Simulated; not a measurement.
Consider the ligand exchange at the Si–C bond: `C=C[SiH2][SnH3]` + H–F → `F[SiH2][SnH3]` + `C=C`.

Isolated molecules relaxed with PBE0-D4/def2-TZVP; ΔE leaves out vibrations. CCSD(T)/CBS adds triple-zeta CCSD(T) − MP2 to the extrapolated MP2 energy (def2 sets, frozen cores). This one scheme is used for every species. Functionals use def2-TZVPP. B3LYP here is the variant with VWN-RPA as its local correlation; programs differ in this. Elements past krypton have def2 core potentials. For Sn outer-core shells are correlated without core-valence functions, which leaves a few kJ/mol of doubt a bond. One conformer a species, not always the lowest.

```tsv
level	ΔE (kcal/mol)	difference from CCSD(T)/CBS
PBE0-D4	-25.6	1.4
B3LYP-D4	-28.6	-1.6
ωB97X-V	-28.9	-1.9
ωB97M-V	-28.6	-1.6
B2PLYP	-29.8	-2.8
PBE	-26.7	0.3
r2SCAN	-28.7	-1.7
PBE0	-27.0	0.0
B3LYP	-31.1	-4.1
HF/def2-TZVPP	-34.4	-7.4
MP2/def2-TZVPP	-26.2	0.8
HF/def2-QZVPP	-34.9	-7.9
MP2/def2-QZVPP	-26.3	0.7
SCS-MP2/def2-QZVPP	-28.4	-1.4
HF/CBS(def2)	-35.0	-8.0
CCSD/CBS(def2)	-28.2	-1.2
CCSD(T)/CBS	-27.0	0
```

Largest T1 diagnostic among the species: 0.013.

The D4 term adds +2.5 kcal/mol with B3LYP and +1.4 kcal/mol with PBE0; it sums over pairs of atoms, weighted by their polarisabilities, and B3LYP, whose exchange is more repulsive, gets the larger term. In def2-TZVPP, CCSD(T) changes the Hartree–Fock value by +7.3 kcal/mol (the triples alone add +1.2 kcal/mol) and MP2 changes it by +8.2 kcal/mol.

CCSD(T)/CBS has its own doubt, a few kJ/mol and more with outer-core shells, so smaller differences from it don't rank the levels.

Wall-clock times of runs on species here (2 to 12 atoms): PBE0-D4/def2-TZVPP single point (4 runs), 0.15 to 3 s each; CCSD(T)/def2-TZVPP single point (4 runs), 0.25 to 86 s each. They ran on 2 to 4 threads of various AMD EPYC, Arm Neoverse and Intel Xeon processors (where recorded). Some hosts were shared with other jobs. The program was a development build.
